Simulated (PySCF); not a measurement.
CH4Sn (SMILES [CH3][SnH]), singlet, geometry from GFN2-xTB (such geometries of metal compounds can be far from the true shape) (core potentials on Sn), with bond 4-3 at 1.4 times its length.

Here is a job for PySCF.
```python
from pyscf import gto, scf, mcscf, mp
import numpy

mol = gto.Mole()
mol.atom = '''
    Sn   -0.00443637    0.25587372    0.24925384
    H    -0.17039023    1.47463113   -1.09984473
    C     0.04116264   -1.48465275   -1.17616053
    H     1.20939351   -1.35983221   -2.15059022
    H    -0.87079244   -1.52291364   -1.77246284
    H     0.14041219   -2.44199198   -0.66123974
'''
mol.basis = 'def2-svp'
mol.ecp = {'Sn': 'def2-svp'}
mol.verbose = 3
mol.build()

mf = scf.RHF(mol)
mf.kernel()
mc = mcscf.CASSCF(mf, 3, 4)
mc.fix_spin_(ss=0.0)
noons, natorbs = mcscf.addons.make_natural_orbitals(mp.MP2(mf).run())
mc.kernel(natorbs)
occ = numpy.linalg.eigvalsh(mc.fcisolver.make_rdm1(mc.ci, mc.ncas, mc.nelecas))[::-1]
ss = mc.fcisolver.spin_square(mc.ci, mc.ncas, mc.nelecas)[0]
print('natural occupations', occ.round(4), ' <S^2>', round(ss, 4))
```

### Question
What does this run give for the SCF-reference HOMO-LUMO gap, total energy, SCF-reference HOMO energy, SCF-reference Mulliken (on the basis functions themselves) charges in atom order, natural occupations of the active orbitals, nuclear repulsion energy?

### Answer

The SCF-reference HOMO-LUMO gap is 8.48 eV. The total energy is -253.446666 Ha and the SCF-reference HOMO energy comes out as -8.37 eV. The SCF-reference Mulliken (on the basis functions themselves) charges in atom order comes out as Sn1 0.52, H2 -0.21, C3 -0.48, H4 0.03, H5 0.07, H6 0.07 and the natural occupations of the active orbitals comes out as 2.00, 1.94, 0.06. The nuclear repulsion energy is 59.5595 Eh.

### Question
Roughly what does it cost on one core?

### Answer
very roughly 11 core-seconds.
